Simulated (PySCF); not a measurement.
C₅H₁₀OSi.
Atom-mapped SMILES: `[SiH3:1][O:2][CH2:3][C@:4]12[CH2:5][C@H:6]1[CH2:7]2` (hydrogens: H8, H9, H10 on Si1; H11, H12 on C3; H13, H14 on C5; H15 on C6; H16, H17 on C7)

The calculation used PBE0-D3(BJ)/def2-SVP geometry optimisation, gas phase in PySCF.

(1) List the bond lengths, angles and torsions at this level.

Results:

(1) 
| bond | length (bohr) |
| --- | --- |
| Si1–O2 | 3.144 |
| O2–C3 | 2.662 |
| C3–C4 | 2.804 |
| C4–C5, C4–C7 | 2.822 |
| C5–C6, C6–C7 | 2.822 |
| C4–C6 | 2.786 |
| Si1–H8, Si1–H10 | 2.831 |
| Si1–H9 | 2.810 |
| C3–H11, C3–H12 | 2.094 |
| C5–H13, C7–H17 | 2.072 |
| C5–H14, C7–H16 | 2.079 |
| C6–H15 | 2.059 |

Bonds in one row agree within 0.02 bohr and their mean is given. A selection of angles:
| angle | degrees |
| --- | --- |
| O2–Si1–H8 | 111.1 |
| O2–Si1–H9 | 106.6 |
| H8–Si1–H9 | 110.1 |
| H8–Si1–H10 | 108.1 |
| Si1–O2–C3 | 123.4 |
| O2–C3–C4 | 110.7 |
| O2–C3–H11 | 110.5 |
| C4–C3–H11 | 109.0 |
| H11–C3–H12 | 107.2 |
| C3–C4–C5 | 130.5 |
| C3–C4–C6 | 132.1 |
| C3–C4–C7 | 130.8 |
| C5–C4–C6 | 60.4 |
| C5–C4–C7 | 98.0 |
| C4–C5–C6 | 59.1 |
| C4–C5–H13 | 116.3 |
| C4–C5–H14 | 119.6 |
| C6–C5–H13 | 116.9 |
| C6–C5–H14 | 119.5 |
| H13–C5–H14 | 114.4 |
| C5–C6–C7 | 98.0 |
| C5–C6–H15 | 130.5 |
| C7–C6–H15 | 130.6 |
| C4–C6–C5 | 60.4 |
| C4–C6–H15 | 130.9 |

Torsions: Si1–O2–C3–C4 178° (antiperiplanar); O2–C3–C4–C5 -94° (anticlinal); C3–C4–C5–C6 -122° (anticlinal); C4–C5–C6–C7 -49° (synclinal); C5–C6–C7–C4 49° (synclinal); C3–C4–C6–C5 120° (anticlinal); C3–C4–C7–C6 122° (anticlinal).

Si1 (oxygen-bound silicon) is tetrahedral (angles from 106.6° to 111.1°). Of the pairs four or more bonds apart, H14···H16 is among the closest relative to their van der Waals radii: 2.44 Å, 102 % of the sum of Bondi's values. The 3-membered ring C4–C5–C6 has internal angles of 59.1° to 60.4°. The 3-membered ring C4–C6–C7 has internal angles of 59.1° to 60.4°.

Point group: near Cs, missed by 0.09 Å at most; the miss may be what the optimiser left on a soft mode. Not checked by PBE0-D3(BJ)/def2-SVP frequencies. The numbers are those of one conformer.

The run took 1.9 min on one thread, Arm Neoverse N1 (aarch64), shared host, and the process peaked at 0.61 GiB of memory. These figures are those of the optimisation.
